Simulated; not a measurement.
Reactions of CH6AlNSi (`C=[N][AlH][SiH3]`).

Calculated with an electronic-structure code (gas phase, PBE0-D4/def2-TZVP geometries, no zero-point term in ΔE). CCSD(T)/CBS is the MP2 limit (def2-TZVPP, def2-QZVPP) plus CCSD(T) − MP2 in def2-TZVPP, frozen cores. This one scheme is used for every species. Functionals use def2-TZVPP. Elements past krypton have def2 core potentials. For Br, Ge, In outer-core shells are correlated without core-valence functions, which leaves a few kJ/mol of doubt a bond. Scalar relativity is left out up to krypton. One conformer a species, not always the lowest. Close contacts that the SMILES don't draw, and that count in the energies: H···Al 1.82 Å in `[AlH2][SiH2][O][AlH][SiH3]`.

```tsv
reaction	ωB97X-V (kJ/mol)	PBE0-D4 (kJ/mol)	CCSD(T)/CBS(def2) (kJ/mol)
`C=[N][AlH][SiH3]` + `O[SiH3]` → `[SiH3][O][AlH][SiH3]` + `C=N`	-80	-73	-82
`C=[N][AlH][SiH3]` + NH₃ → `C=[N][AlH][NH2]` + SiH₄	-78	-62	-78
`C=[N][AlH][SiH3]` + `N[SiH2]C=O` → `O=C[SiH2][SiH3]` + `C=[N][AlH][NH2]`	-28	-27	-30
`C=[N][AlH][SiH3]` + `CC` → `C=[N][AlH][CH2]C` + SiH₄	24	34	24
`C=[N][AlH][SiH3]` + `O[SiH2][AlH2]` → `[AlH2][SiH2][O][AlH][SiH3]` + `C=N`	-127	-141	-133
`C=[N][AlH][SiH3]` + `NB[SiH2]N` → `NB[SiH2][SiH3]` + `C=[N][AlH][NH2]`	-53	-51	-54
`C=[N][AlH][SiH3]` + `BCOCO` → `C=[N][Al]([OH])[SiH3]` + `BCOC`	-173	-171	-183
`C=[N][AlH][SiH3]` + `B[CH2][GeH3]` → `C=[N][AlH2]` + `B[CH]([SiH3])[GeH3]`	0	9	-3
`C=[N][AlH][SiH3]` + `C[CH2][AlH][OH]` → `C[CH2][AlH][AlH][SiH3]` + `C=NO`	379	363	393
`C=[N][AlH][SiH3]` + `[OH][In]([SH])[Br]` → `[SiH3][O][In]([SH])[Br]` + `C=[N][AlH2]`	-90	-72	-93
```

Largest T1 diagnostic: 0.016, for `O=C[SiH2][SiH3]`.

Wall times of runs on species here (4 to 15 atoms): PBE0-D4/def2-TZVPP single point (26 runs), 0.45 to 8.5 s each; PBE0-D4/def2-TZVP vibrational analysis (18 runs), 7.5 s to 5 min each. They ran on 2 to 4 threads of various AMD EPYC, Arm Neoverse and Intel Xeon processors (where recorded). Some hosts were shared with other jobs. The program was a development build.
